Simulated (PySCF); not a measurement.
TDDFT excited states: C5H11As

Species: C₅H₁₁As.
SMILES: `C([AsH2])C1CCC1`

Method used: TDDFT PBE0/def2-SVPD, vertical, gas phase, core orbitals frozen in the response in PySCF. One conformer (not necessarily the lowest) at the PBE0-D3(BJ)/def2-SVP geometry, without solvent, vibrations or thermal averaging. Relativistic effects, spin–orbit coupling among them, are left out although an element past zinc is present. Torsions of this conformer, `[AsH2:1][CH2:2][CH:3]1[CH2:4][CH2:5][CH2:6]1`: As1–C2–C3–C4 170°, H–As1–C2–C3 168°, H–As1–C2–C3 76°.

Q: What does the calculation give for the low-lying excited states?

A: 

```
state  E (eV)  λ (nm)       f  |μ| (D)  main configurations (H = HOMO, L = LUMO)
   S1    6.21   199.5   0.066     1.68                                 H→L (96%)
   S2    6.66   186.3   0.047     1.36                               H→L+1 (94%)
   S3    6.83   181.6   0.156     2.45                  H→L+2 (72%), H→L+3 (21%)
   S4    7.26   170.7  0.0092     0.58                  H→L+3 (66%), H→L+2 (21%)
   S5    7.41   167.2  0.0068     0.49                  H→L+4 (50%), H-1→L (46%)
   S6    7.46   166.2   0.013     0.69                  H→L+4 (46%), H-1→L (43%)
   S7    7.76   159.9   0.017     0.75                  H-2→L (46%), H→L+5 (44%)
   S8    7.82   158.5   0.011     0.61                  H-2→L (48%), H→L+5 (42%)
   S9    7.88   157.3   0.020     0.81                H-1→L+1 (82%), H-3→L (10%)
  S10    7.99   155.2  0.0028     0.30                H-3→L (82%), H-1→L+1 (10%)
```

Triplets, Tamm–Dancoff:

```json
{"state": "T1", "E (eV)": "5.31", "λ (nm)": "233.5", "main configurations (H = HOMO, L = LUMO)": "H→L (82%)"}
{"state": "T2", "E (eV)": "5.49", "λ (nm)": "225.8", "main configurations (H = HOMO, L = LUMO)": "H→L+1 (89%)"}
{"state": "T3", "E (eV)": "6.33", "λ (nm)": "195.9", "main configurations (H = HOMO, L = LUMO)": "H→L+2 (62%), H→L+3 (21%)"}
{"state": "T4", "E (eV)": "6.98", "λ (nm)": "177.5", "main configurations (H = HOMO, L = LUMO)": "H-1→L (65%), H→L+3 (9%)"}
```

The lowest singlet comes at 200 nm (600 kJ/mol) in the ultraviolet; it is of moderate strength; its leading configuration is HOMO→LUMO (96%). The most intense listed level is S3 at 6.83 eV (182 nm, f = 0.156), 0.62 eV above S1. Löwdin shares by element: HOMO arsenic 61%, carbon 14% or more, hydrogen 14% or more; LUMO arsenic 34%, hydrogen 19% or more, carbon 12% or more (atoms not listed hold the other 35%). Orbital energies (eV): HOMO-3 -8.72, HOMO-2 -8.56, HOMO-1 -8.24, HOMO -7.07, LUMO 0.28, LUMO+1 0.75, LUMO+2 0.96. Weighted by f, the mean energy of these states is 6.88 eV. The oscillator strengths of these states sum to 0.348; summed over the whole spectrum of an exact calculation they would give the number of electrons, 74 (Thomas–Reiche–Kuhn). All these states lie below the vertical ionisation energy of 9.07 eV (ΔSCF). Singlets were solved by full linear response, triplets in the Tamm–Dancoff approximation.

The TDDFT PBE0/def2-SVPD run behind this (17 atoms in its input) took 6.7 min of wall time on one thread (processor not recorded).
